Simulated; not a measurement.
MnCl tetrapyrazinoporphyrazine (C₂₄H₈ClMnN₁₆). Total charge 0; quintet. Geometry PBE-D4/def2-SVP.

```xyz
50

C     0.841    5.535    3.203
C     1.664    5.870    2.092
N     1.875    5.045    1.058
C     1.228    3.878    1.174
C     0.411    3.545    2.278
N     0.202    4.363    3.318
C    -0.107    2.198    2.030
N    -0.912    1.564    2.864
C    -1.365    0.343    2.642
N    -1.114   -0.477    1.554
C    -1.785   -1.676    1.722
N    -1.802   -2.720    0.912
C    -1.137   -2.760   -0.229
N    -0.340   -1.775   -0.787
C     0.170   -2.228   -1.993
N     0.970   -1.592   -2.830
C     1.423   -0.371   -2.608
N     1.166    0.451   -1.524
C     1.844    1.648   -1.687
N     1.860    2.691   -0.877
C     1.200    2.730    0.266
N     0.393    1.749    0.819
C     2.587    1.595   -2.948
N     3.381    2.515   -3.510
C     3.897    2.119   -4.682
C     3.632    0.848   -5.262
N     2.843   -0.071   -4.691
C     2.324    0.332   -3.524
C    -0.323   -3.587   -2.226
N    -0.090   -4.417   -3.251
C    -0.718   -5.595   -3.128
C    -1.540   -5.929   -2.017
N    -1.764   -5.098   -0.991
C    -1.140   -3.920   -1.122
C    -2.509   -1.633    2.994
N    -3.282   -2.563    3.570
C    -3.789   -2.171    4.746
C    -3.524   -0.899    5.326
N    -2.744    0.025    4.749
C    -2.246   -0.369    3.570
H     0.712    6.261    4.024
H     2.165    6.853    2.061
H     4.561    2.830   -5.205
H     4.093    0.583   -6.230
H    -0.573   -6.328   -3.941
H    -2.027   -6.920   -1.977
H    -4.440   -2.887    5.277
H    -3.972   -0.640    6.301
Mn   -0.197    0.094   -0.118
Cl   -2.001    0.960   -1.192
```

The 6-31G sets use Cartesian d functions. B3LYP takes the VWN-RPA correlation. Single mean-field runs in 6-31G, def2-SVP, def2-mTZVP are fitted with def2-universal-jkfit.

(1) Estimate the α-spin orbital energies around the gap (eV) with LDA (SPW92)/def2-SVP, PBE-D4/def2-SVP, BLYP-D4/def2-SVP, r2SCAN-D4/def2-mTZVP, B3LYP-D4/6-31G.

Results:

(1) 
| orbital | LDA (SPW92)/def2-SVP | PBE-D4/def2-SVP | BLYP-D4/def2-SVP | r2SCAN-D4/def2-mTZVP | B3LYP-D4/6-31G |
| --- | --- | --- | --- | --- | --- |
| HOMO−9 | -7.10 | -6.91 | -6.64 | -7.27 | -7.99 |
| HOMO−8 | -6.66 | -6.52 | -6.30 | -7.07 | -7.76 |
| HOMO−7 | -6.31 | -6.17 | -5.94 | -6.73 | -7.36 |
| HOMO−6 | -6.31 | -6.17 | -5.94 | -6.73 | -7.36 |
| HOMO−5 | -6.22 | -6.11 | -5.93 | -6.68 | -7.29 |
| HOMO−4 | -6.21 | -5.99 | -5.81 | -6.54 | -7.17 |
| HOMO−3 | -6.11 | -5.99 | -5.80 | -6.54 | -7.17 |
| HOMO−2 | -6.11 | -5.99 | -5.80 | -6.52 | -7.16 |
| HOMO−1 | -6.11 | -5.97 | -5.69 | -6.12 | -6.63 |
| HOMO | -5.36 | -5.25 | -4.97 | -5.81 | -6.48 |
| LUMO | -4.54 | -4.30 | -4.03 | -4.41 | -3.99 |
| LUMO+1 | -4.54 | -4.30 | -4.03 | -4.41 | -3.99 |
| LUMO+2 | -4.18 | -3.98 | -3.67 | -4.35 | -3.44 |
| LUMO+3 | -3.45 | -3.22 | -2.96 | -3.29 | -2.51 |
| LUMO+4 | -3.29 | -3.05 | -2.79 | -3.13 | -2.28 |
| LUMO+5 | -3.25 | -3.01 | -2.75 | -3.08 | -2.25 |
| β HOMO | -6.09 | -5.94 | -5.66 | -6.08 | -6.44 |
| β LUMO | -4.94 | -4.56 | -4.34 | -4.62 | -4.17 |

Time and hardware: 5 timed runs behind this (inputs of 50 atoms) needed 10 to 19 s of wall time each (median 12 s), on one NVIDIA H100 GPU, with 2 threads of AMD EPYC 7R13. Of these: BLYP-D4/def2-SVP single point, 10 s; B3LYP-D4/6-31G single point, 12 s; PBE-D4/def2-SVP single point, 16 s; r2SCAN-D4/def2-mTZVP single point, 19 s. Launch command: `dft run in.yaml --threads 2 --pin off --events-out ev --progress --plain --max-ram 22528MiB --backend cuda --devices 0, --max-vram 18GiB`. Each time covers all that its run computed. The hosts and some GPUs were shared, so the times are rough. The program was a development build.
